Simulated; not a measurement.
Calculated with an electronic-structure code (gas phase, PBE0-D4/def2-TZVP geometries, no zero-point term in ΔE). CCSD(T)/CBS is the MP2 limit (def2-TZVPP, def2-QZVPP) plus CCSD(T) − MP2 in def2-TZVPP, frozen cores. DFT in def2-TZVPP. B3LYP here is the variant with VWN-RPA as its local correlation; programs differ in this. For Se outer-core shells are correlated without core-valence functions, which leaves a few kJ/mol of doubt a bond. Scalar relativity is left out up to krypton. Each species was taken in one conformer, which may not be the lowest.

Reaction (formal exchange of groups at the Se–B bond): `CB([SeH])[SeH]` + `CC1(F)C=N1` → `FC1([SeH])C=N1` + `CB(C)[SeH]`

```json
{"level": "PBE-D4", "ΔE (kcal/mol)": "21.9", "difference from CCSD(T)/CBS": "-1.8"}
{"level": "r2SCAN-D4", "ΔE (kcal/mol)": "22.7", "difference from CCSD(T)/CBS": "-1.0"}
{"level": "PBE0-D4", "ΔE (kcal/mol)": "23.0", "difference from CCSD(T)/CBS": "-0.7"}
{"level": "B3LYP-D4", "ΔE (kcal/mol)": "21.8", "difference from CCSD(T)/CBS": "-1.9"}
{"level": "ωB97M-V", "ΔE (kcal/mol)": "22.0", "difference from CCSD(T)/CBS": "-1.7"}
{"level": "r2SCAN", "ΔE (kcal/mol)": "22.7", "difference from CCSD(T)/CBS": "-1.0"}
{"level": "PBE0", "ΔE (kcal/mol)": "22.9", "difference from CCSD(T)/CBS": "-0.8"}
{"level": "HF/def2-TZVPP", "ΔE (kcal/mol)": "23.7", "difference from CCSD(T)/CBS": "0.0"}
{"level": "SCS-MP2/def2-TZVPP", "ΔE (kcal/mol)": "23.4", "difference from CCSD(T)/CBS": "-0.3"}
{"level": "CCSD/def2-TZVPP", "ΔE (kcal/mol)": "23.3", "difference from CCSD(T)/CBS": "-0.4"}
{"level": "CCSD(T)/def2-TZVPP", "ΔE (kcal/mol)": "23.3", "difference from CCSD(T)/CBS": "-0.4"}
{"level": "MP2/def2-QZVPP", "ΔE (kcal/mol)": "24.2", "difference from CCSD(T)/CBS": "0.5"}
{"level": "SCS-MP2/def2-QZVPP", "ΔE (kcal/mol)": "23.5", "difference from CCSD(T)/CBS": "-0.2"}
{"level": "HF/CBS(def2)", "ΔE (kcal/mol)": "23.6", "difference from CCSD(T)/CBS": "-0.1"}
{"level": "MP2/CBS(def2)", "ΔE (kcal/mol)": "24.4", "difference from CCSD(T)/CBS": "0.7"}
{"level": "CCSD/CBS(def2)", "ΔE (kcal/mol)": "23.7", "difference from CCSD(T)/CBS": "0.0"}
{"level": "CCSD(T)/CBS", "ΔE (kcal/mol)": "23.7", "difference from CCSD(T)/CBS": "0"}
```

Largest T1 diagnostic among the species: 0.011.

From PBE to PBE0 (25 % exact exchange), in def2-TZVPP and without D4, ΔE moves by +1.2 kcal/mol.

CCSD(T)/CBS has its own doubt, a few kJ/mol and more with outer-core shells, so smaller differences from it don't rank the levels.

Wall times of runs on species here (7 to 11 atoms): PBE-D4/def2-TZVPP single point (4 runs), 1.9 to 3.9 s each on 2 to 4 threads; B3LYP-D4/def2-TZVPP single point (4 runs), 3.4 to 9 s each on 2 to 4 threads; B97M-V/def2-TZVPP single point (3 runs), 6 to 7.5 s each on 2 to 4 threads; wB97M-V/def2-TZVPP single point (4 runs), 8.5 to 19 s each on 2 to 4 threads; PBE0-D4/def2-TZVP relaxation (4 runs), 20 to 50 s each on 2 to 4 threads, plus one NVIDIA H100 GPU for one of the runs; PBE0-D4/def2-TZVP vibrational analysis (3 runs), 86 s to 1.9 min each on 2 to 4 threads. They ran on various AMD EPYC, Arm Neoverse and Intel Xeon processors (where recorded). Some hosts and some GPUs were shared, and the program was a development build.
